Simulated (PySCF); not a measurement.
Ag2, charge +1, quartet, at a GFN2-xTB geometry of the parent state (such geometries of metal compounds can be far from the true shape) (a state made from the parent by changing its charge; the spin is typed, not shown lowest) (core potentials on Ag).

Input for PySCF:
```python
from pyscf import gto, scf

mol = gto.Mole()
mol.atom = '''
    Ag   -0.000000   -0.000000   -1.296451
    Ag    0.000000    0.000000    1.296451
'''
mol.basis = 'def2-svp'
mol.ecp = {'Ag': 'def2-svp'}
mol.charge = 1
mol.spin = 3
mol.verbose = 4
mol.build()

mf = scf.UHF(mol)
mf.kernel()
```

Problem. What is the computed total energy (HF/def2-SVP run with PySCF)?

Solution. -291.7380 Eh

Problem. Give the number of basis functions at the level HF/def2-SVP.

Solution. 62

Problem. What <S^2> does HF/def2-SVP give?

Solution. 3.781

Problem. What nuclear repulsion energy does HF/def2-SVP give?

Solution. 73.6754 Eh

These values belong to the state on which the SCF converged, which isn't shown to be the lowest.
